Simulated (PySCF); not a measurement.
A mixed set of molecules. Method used: TDDFT CAM-B3LYP/def2-SVPD, vertical, gas phase, core orbitals frozen in the response, def2 core potentials past Kr in PySCF. Geometries: PBE0-D3(BJ)/def2-SVP; one conformer of each isolated species. Triplets are in the Tamm–Dancoff approximation. Atoms past krypton carry core potentials; spin–orbit coupling is left out.

Problem. Rank by computed lowest singlet excitation energy, lowest first.
A. `OC1=NC(Cl)=CC=C1`
B. `[CH3][Sn]([I])([I])[I]`
C. `[H][Pd+]1234(<-[PH3])<-[cH]5[cH]->1[cH]->2[cH-]->3[cH]->45`
D. `c1csc(-c2cnoc2)c1`
E. `Cl[Te]Cl`
F. `BrC1=CC2=C3C(=CC=C2)C=CC=C13`
G. `C[N](C)[Ge@H]([NH2])[Cl]`

Solution. E (2.27 eV), C (2.84 eV), F (3.23 eV), B (3.81 eV), D (4.73 eV), A (5.08 eV), G (6.20 eV).

```json
{"SMILES": "Cl[Te]Cl", "S1 (eV)": "2.27", "gap (eV)": "6.02", "f (S1)": "0.000", "LUMO (eV)": "-2.05", "α (au)": "69.0", "S1 mainly": "H→L+1 (99%)"}
{"SMILES": "[H][Pd+]1234(<-[PH3])<-[cH]5[cH]->1[cH]->2[cH-]->3[cH]->45", "S1 (eV)": "2.84", "gap (eV)": "6.44", "f (S1)": "0.000", "LUMO (eV)": "-0.26", "α (au)": "118.6", "S1 mainly": "H→L (91%)"}
{"SMILES": "BrC1=Cc2cccc3cccc1c23", "S1 (eV)": "3.23", "gap (eV)": "6.11", "f (S1)": "0.024", "LUMO (eV)": "-1.46", "α (au)": "163.3", "S1 mainly": "H→L (88%)"}
{"SMILES": "[CH3][Sn]([I])([I])[I]", "S1 (eV)": "3.81", "gap (eV)": "6.78", "f (S1)": "0.000", "LUMO (eV)": "-2.07", "α (au)": "165.8", "S1 mainly": "H→L (96%)"}
{"SMILES": "c1csc(-c2cnoc2)c1", "S1 (eV)": "4.73", "gap (eV)": "7.40", "f (S1)": "0.270", "LUMO (eV)": "-0.35", "α (au)": "106.7", "S1 mainly": "H→L (95%)"}
{"SMILES": "Oc1cccc(Cl)n1", "S1 (eV)": "5.08", "gap (eV)": "8.23", "f (S1)": "0.118", "LUMO (eV)": "-0.10", "α (au)": "82.8", "S1 mainly": "H→L (87%)"}
{"SMILES": "C[N](C)[Ge@H]([NH2])[Cl]", "S1 (eV)": "6.20", "gap (eV)": "8.89", "f (S1)": "0.013", "LUMO (eV)": "0.93", "α (au)": "85.8", "S1 mainly": "H→L (59%)"}
```

H and L stand for HOMO and LUMO.

Time and hardware: 7 timed runs behind this (TDDFT CAM-B3LYP/def2-SVPD; inputs of 3 to 20 atoms) needed 18 s to 8 min of wall time each (median 2.2 min), on one thread of various AMD EPYC, Arm Neoverse and Intel Xeon processors (where recorded). Some hosts were shared, so the times are rough.
